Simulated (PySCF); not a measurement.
Compound: C4H4Se2.
SMILES with atom numbers: `[CH2:1]=[C:2]1[Se:3][CH:4]=[CH:5][Se:6]1` (hydrogens: H7, H8 on C1; H9 on C4; H10 on C5)

Method: core-valence-separated Tamm–Dancoff BHandHLYP/aug-pcX-1 (pcseg-1 on H, def2-SVPD on Se) in PySCF, non-relativistic, gas phase, PBE0-D3(BJ)/def2-SVP geometry. The energies are unshifted.

Problem. List the carbon K-edge absorption lines.

Solution. 
```
E (eV)       f  core hole on          main final orbital  polarisation
282.78  0.0521            C1               LUMO+1 (69 %)  out of plane
283.50  0.1200         C4/C5  LUMO+2 (2 roots, f summed)  out of plane
284.08  0.0668            C2               LUMO+1 (75 %)  out of plane
285.11  0.0270         C4/C5                 LUMO (56 %)      in plane
285.15  0.0504         C4/C5                 LUMO (56 %)      in plane
285.24  0.0055            C1                 LUMO (80 %)      in plane
285.70  0.0185            C2                 LUMO (72 %)      in plane
285.72  0.0048            C1               LUMO+4 (40 %)      in plane
285.79  0.0849            C2               LUMO+4 (32 %)      in plane
286.14  0.0016            C1               LUMO+3 (42 %)      in plane
286.65  0.0348         C4/C5  LUMO+5 (2 roots, f summed)      in plane
286.85  0.0000            C1               LUMO+2 (98 %)             –
287.28  0.0017            C1               LUMO+6 (71 %)      in plane
287.35  0.0101         C4/C5  spread (2 roots, f summed)      in plane
287.36  0.0008            C1                      spread             –
```

The first line with a tenth or more of the strongest one's intensity is at 282.78 eV (f = 0.052), with the hole on C1 (terminal =CH2 carbon), polarised out of plane: a 1s→π* resonance. The strongest listed is at 283.50 eV (f = 0.120, sum of 2; C4/C5, 1s→π*).

Roots within 0.03 eV whose holes lie on the same, on equivalent or on shared atoms are summed into one line, and the highest roots are left out, as the search may have cut off their partners. Final orbitals are the ground state's empty Kohn–Sham orbitals. A dash: too weak, shared between unlike atoms, or no plane or axis to refer to.

Problem. What length of transition dipole belongs to the line at 284.08 eV?

Solution. From f = (2/3) ΔE |μ|² in atomic units, with ΔE = 10.440 Eh and f = 0.0668: |μ| = 0.098 au = 0.25 D.

Only the lowest roots of each edge were sought. The BHandHLYP/aug-pcX-1 (pcseg-1 on H, def2-SVPD on Se) calculation is non-relativistic and has no spin–orbit coupling, an omission that weighs most on selenium.

Cost: the PySCF run behind this (10 atoms in its input) took 20 s on one thread of Arm Neoverse V2, with a peak memory of 0.92 GiB. The host was shared with other jobs.
